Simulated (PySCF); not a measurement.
All of these have the formula C6H8O2. Method: TDDFT PBE0/def2-SVPD, vertical, gas phase, core orbitals frozen in the response in PySCF 2.14.0, density-fitted response routines. Geometries: GFN2-xTB; one conformer of each isolated species. Triplets are in the Tamm–Dancoff approximation. 'Strongest' means the level of largest summed f among the lowest 6 singlets; it needn't be the same kind of state in each.

**Question.** Rank by computed lowest triplet energy, lowest first.
A. `C(O/C=C/C=C\C)=O`
B. `CC[C@H]1C=COC1=O`
C. `C(#CC(O)=O)CCC`
D. `C=CCOC(=O)C=C`
E. `C/C=C\C=C\C(=O)O`

**Answer.** E (2.74 eV), A (2.97 eV), D (3.86 eV), B (4.01 eV), C (4.38 eV).

```
          SMILES  T1 (eV)  f (strongest)  α (au)  first f ≥ 0.01 (nm)  f (S1)    S1 mainly
C/C=C\C=C\C(=O)O     2.74           0.80    93.1                  253   0.000  H-1→L (96%)
  C/C=C\C=C\OC=O     2.97           0.74    93.1                  247   0.740    H→L (93%)
   C=CCOC(=O)C=C     3.86           0.27    82.1                  214   0.000  H-1→L (51%)
CC[C@H]1C=COC1=O     4.01           0.08    73.0                  220   0.002  H-1→L (89%)
    CCCC#CC(=O)O     4.38           0.14    81.0                  209   0.000    H→L (97%)
```

H and L stand for HOMO and LUMO.

- `C/C=C\C=C\C(=O)O`: Löwdin shares by element: HOMO carbon 76% or more (atoms not listed hold the other 24%); LUMO carbon 66% or more (atoms not listed hold the other 34%).
- `C/C=C\C=C\OC=O`: Löwdin shares by element: HOMO carbon 74% or more (atoms not listed hold the other 26%); LUMO carbon 63% or more (atoms not listed hold the other 37%).
- `C=CCOC(=O)C=C`: Löwdin shares by element: HOMO carbon 62% or more, oxygen 15% or more (atoms not listed hold the other 22%); LUMO carbon 68% or more, oxygen 13% or more (atoms not listed hold the other 19%).
- `CC[C@H]1C=COC1=O`: Löwdin shares by element: HOMO carbon 56% or more, oxygen 27% (atoms not listed hold the other 17%); LUMO carbon 50% or more, oxygen 17% or more (atoms not listed hold the other 32%).
- `CCCC#CC(=O)O`: Löwdin shares by element: HOMO carbon 57% or more, oxygen 29% or more; LUMO carbon 59% or more, oxygen 21% or more (atoms not listed hold the other 20%).

Run times: 5 timed runs behind this (TDDFT PBE0/def2-SVPD; inputs of 16 atoms) needed 21 to 49 s of wall time each (median 37 s), on one thread of various AMD EPYC, Arm Neoverse and Intel Xeon processors. The hosts were shared with other jobs, which can slow a run.
